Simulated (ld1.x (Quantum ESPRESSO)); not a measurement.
How hard is this fermium TM semilocal potential?

ld1.x (Quantum ESPRESSO) 7.5 input, shortened:

```
&input
   title='Fm', zed=100., rel=1, dft='PBE', iswitch=3,
   config='[Rn] 5f11 6d1 6f-2 7s1 7p0'
 /
 &inputp
   pseudotype=1, tm=.true., lloc=3,
   nlcc=.true., new_core_ps=.true., rcore=1.00
 /
4
6S  1  0   2.00   0.00  1.15  1.15  0.0
6P  2  1   6.00   0.00  1.65  1.65  0.0
6D  3  2   1.00   0.00  3.15  3.15  0.0
6F  4  3  -2.00   0.40  2.75  2.75  0.0
 &test
   configts(1)='6s2 6p6 6d1 7s1 7p0'
 /
```

Occupied shells without a wave of their own: 7s. They enter only through the test configuration that unscreens the potential, and ld1.x also counts them in the model core charge.

The pseudo-atom Hamiltonian at the reference potential is diagonalised in spherical Bessel functions j_l(qr) that vanish at 20 bohr, with q² up to the cutoff. All-electron valence levels (Ry): 6s -5.2205, 7s -0.7706, 6p -2.5644, 7p -0.4116, 6d -0.5576.

Question: How do the lowest levels (Ry) of each channel move with the cutoff, and are there ghosts?

Answer:

```csv
cutoff (Ry),s #1,s #2,p #1,p #2,p #3,d #1,d #2,f #1,f #2,Σ f·Δε (mRy)
8,-4.2025,-0.6478,-2.4084,-0.3954,-0.1280,-0.5293,-0.1418,-0.0738,0.0198,3131.5
21,-5.0539,-0.7507,-2.5011,-0.4063,-0.1312,-0.5576,-0.1464,-0.0740,0.0193,741.6
45,-5.1581,-0.7711,-2.5599,-0.4126,-0.1330,-0.5576,-0.1464,-0.0741,0.0192,159.8
70,-5.2128,-0.7778,-2.5640,-0.4129,-0.1331,-0.5576,-0.1464,-0.0741,0.0192,19.3
120,-5.2185,-0.7786,-2.5644,-0.4130,-0.1331,-0.5576,-0.1464,-0.0741,0.0192,4.5
230,-5.2205,-0.7789,-2.5644,-0.4130,-0.1331,-0.5576,-0.1464,-0.0741,0.0192,0.1
400,-5.2206,-0.7789,-2.5644,-0.4130,-0.1331,-0.5576,-0.1464,-0.0741,0.0192,0.0
```

Result: no extra level below or beside the all-electron valence levels (s, p, d, f tested); the semilocal form is local in each channel, so this says nothing of the separable form that plane-wave codes build from it; 10 mRy is reached at 110 Ry and 1 mRy at 180 Ry.

ld1.x takes every shell without a wave as core, so the model core holds the 7s electrons as well and exchange and correlation see them twice. This cancels in the reference configuration, but the file is broken for other ones, and its errors say nothing about a proper core correction. 2 of 7 tests not solved or not reliable.

Run time: the calculation behind this took 3 s of wall time on one thread (processor not recorded).
